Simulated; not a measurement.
Reactions of `[BH2][GeH2][Br]`.

Calculated with an electronic-structure code (gas phase, PBE0-D4/def2-TZVP geometries, no zero-point term in ΔE). CBS: MP2 limit from def2 TZ/QZ plus the TZ coupled-cluster correction, frozen cores. This one scheme is used for every species. For Br, Ge outer-core shells are correlated without core-valence functions, which leaves a few kJ/mol of doubt a bond. Scalar relativity is left out up to krypton. One conformer a species, not always the lowest. Close contacts that the SMILES don't draw, and that count in the energies: O···B 1.66 Å in `BC(O)O`.

```json
{"reaction": "`[BH2][GeH2][Br]` + H–F → `[BH2][GeH2][F]` + HBr", "MP2/CBS(def2) (kJ/mol)": "39", "CCSD(T)/CBS(def2) (kJ/mol)": "33"}
{"reaction": "`[BH2][GeH2][Br]` + `N[SiH]1CN1` → `BN[SiH]1CN1` + `[GeH3][Br]`", "MP2/CBS(def2) (kJ/mol)": "-147", "CCSD(T)/CBS(def2) (kJ/mol)": "-144"}
{"reaction": "`[BH2][GeH2][Br]` + `[CH3][GeH2][F]` → `[CH3][GeH2][Br]` + `[BH2][GeH2][F]`", "MP2/CBS(def2) (kJ/mol)": "4", "CCSD(T)/CBS(def2) (kJ/mol)": "4"}
{"reaction": "`[BH2][GeH2][Br]` + `NBBr` → `[BH2][GeH2][BH]N` + Br₂", "MP2/CBS(def2) (kJ/mol)": "274", "CCSD(T)/CBS(def2) (kJ/mol)": "257"}
{"reaction": "`[BH2][GeH2][Br]` + `OB[SiH3]` → `BOB[SiH3]` + `[GeH3][Br]`", "MP2/CBS(def2) (kJ/mol)": "-117", "CCSD(T)/CBS(def2) (kJ/mol)": "-114"}
{"reaction": "`[BH2][GeH2][Br]` + `NC(=O)S` → `BNC(=O)S` + `[GeH3][Br]`", "MP2/CBS(def2) (kJ/mol)": "-137", "CCSD(T)/CBS(def2) (kJ/mol)": "-133"}
{"reaction": "`[BH2][GeH2][Br]` + `FC[SiH2]CF` → `BC[SiH2]CF` + `[F][GeH2][Br]`", "MP2/CBS(def2) (kJ/mol)": "-216", "CCSD(T)/CBS(def2) (kJ/mol)": "-201"}
{"reaction": "`[BH2][GeH2][Br]` + `OC(O)CF` → `F[CH2][GeH2][Br]` + `BC(O)O`", "MP2/CBS(def2) (kJ/mol)": "7", "CCSD(T)/CBS(def2) (kJ/mol)": "14"}
{"reaction": "`[BH2][GeH2][Br]` + `FC1=C[SiH2]O1` → `BC1=C[SiH2]O1` + `[F][GeH2][Br]`", "MP2/CBS(def2) (kJ/mol)": "-144", "CCSD(T)/CBS(def2) (kJ/mol)": "-137"}
{"reaction": "`[BH2][GeH2][Br]` + `C=C1O[SiH2]1` → `B/C=C1\\O[SiH2]1` + `[GeH3][Br]`", "MP2/CBS(def2) (kJ/mol)": "-52", "CCSD(T)/CBS(def2) (kJ/mol)": "-46"}
```

Largest T1 diagnostic: 0.016, for `B/C=C1\O[SiH2]1`.

Wall times of runs on species here (2 to 13 atoms): PBE0-D4/def2-TZVP relaxation (26 runs), 0.76 to 62 s each; PBE0-D4/def2-TZVP vibrational analysis (23 runs), 1.2 s to 3.5 min each. They ran on 2 to 4 threads of various AMD EPYC, Arm Neoverse and Intel Xeon processors (where recorded). Some hosts were shared, and the program was a development build.
